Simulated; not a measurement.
The plutonium ion Pu3+, 91 electrons, occupied as [Rn] 5f5 (the NIST ground configuration).

All-electron calculation, Dirac Kohn-Sham, LDA (Slater exchange, Perdew-Wang correlation), spin-unpolarised, spherical densities, finite nucleus; open shells are shared between the two j in proportion to 2j + 1; Fermi nuclear charge, rms radius 5.8948 fm. Program: a radial shooting solver on a logarithmic mesh with Libxc functionals.

Energy parts (hartree):
total: -29653.5008
kinetic: 36673.3581
electron-nucleus: -76791.8789
Hartree: 10947.4856
exchange-correlation: -482.4656

Orbitals (lengths in bohr, moments of r in powers of bohr; <r^-3> diverges for s and p1/2; r(90%) holds 90 % of the orbital's charge):
1s1/2: occ. 2; eigenvalue (hartree) -4476.358; r(90%) 0.0246; <r^2> 0.0002469
2s1/2: occ. 2; eigenvalue (hartree) -843.7923; r(90%) 0.0867; <r^2> 0.003622
2p1/2: occ. 2; eigenvalue (hartree) -815.5112; r(90%) 0.0749; <r^2> 0.002479
2p3/2: occ. 4; eigenvalue (hartree) -659.0930; <r^-3> 38200; r(90%) 0.0889; <r^2> 0.003641
3s1/2: occ. 2; eigenvalue (hartree) -215.1900; r(90%) 0.211; <r^2> 0.02344
3p1/2: occ. 2; eigenvalue (hartree) -202.0503; r(90%) 0.203; <r^2> 0.02098
3p3/2: occ. 4; eigenvalue (hartree) -165.8126; <r^-3> 9559; r(90%) 0.229; <r^2> 0.02707
3d3/2: occ. 4; eigenvalue (hartree) -144.6922; <r^-3> 1706; r(90%) 0.204; <r^2> 0.02025
3d5/2: occ. 6; eigenvalue (hartree) -137.4199; <r^-3> 1296; r(90%) 0.211; <r^2> 0.02186
4s1/2: occ. 2; eigenvalue (hartree) -56.18786; r(90%) 0.443; <r^2> 0.1082
4p1/2: occ. 2; eigenvalue (hartree) -50.18246; r(90%) 0.445; <r^2> 0.1075
4p3/2: occ. 4; eigenvalue (hartree) -40.62199; <r^-3> 2552; r(90%) 0.497; <r^2> 0.1346
4d3/2: occ. 4; eigenvalue (hartree) -30.97772; <r^-3> 429.6; r(90%) 0.504; <r^2> 0.1332
4d5/2: occ. 6; eigenvalue (hartree) -29.23024; <r^-3> 317.3; r(90%) 0.519; <r^2> 0.1417
4f5/2: occ. 6; eigenvalue (hartree) -16.52879; <r^-3> 79.42; r(90%) 0.523; <r^2> 0.1335
4f7/2: occ. 8; eigenvalue (hartree) -16.06473; <r^-3> 74.11; r(90%) 0.530; <r^2> 0.1377
5s1/2: occ. 2; eigenvalue (hartree) -13.33932; r(90%) 0.903; <r^2> 0.4577
5p1/2: occ. 2; eigenvalue (hartree) -10.95420; r(90%) 0.944; <r^2> 0.4942
5p3/2: occ. 4; eigenvalue (hartree) -8.61428; <r^-3> 621.8; r(90%) 1.06; <r^2> 0.6198
5d3/2: occ. 4; eigenvalue (hartree) -5.09877; <r^-3> 87.38; r(90%) 1.20; <r^2> 0.7757
5d5/2: occ. 6; eigenvalue (hartree) -4.74995; <r^-3> 63.51; r(90%) 1.24; <r^2> 0.8292
5f5/2: occ. 2.14286; eigenvalue (hartree) -1.06661; <r^-3> 7.582; r(90%) 2.04; <r^2> 1.979
5f7/2: occ. 2.85714; eigenvalue (hartree) -1.02465; <r^-3> 6.887; r(90%) 2.10; <r^2> 2.086
6s1/2: occ. 2; eigenvalue (hartree) -2.76351; r(90%) 1.99; <r^2> 2.193
6p1/2: occ. 2; eigenvalue (hartree) -2.05770; r(90%) 2.23; <r^2> 2.708
6p3/2: occ. 4; eigenvalue (hartree) -1.66401; <r^-3> 100.8; r(90%) 2.55; <r^2> 3.537

The highest occupied level is 5f7/2 at -27.882 eV. The electron density at the nucleus is 7.213e+06 e/bohr^3.

Time and hardware: the calculation behind this needed 0.15 s on one thread (processor not recorded).
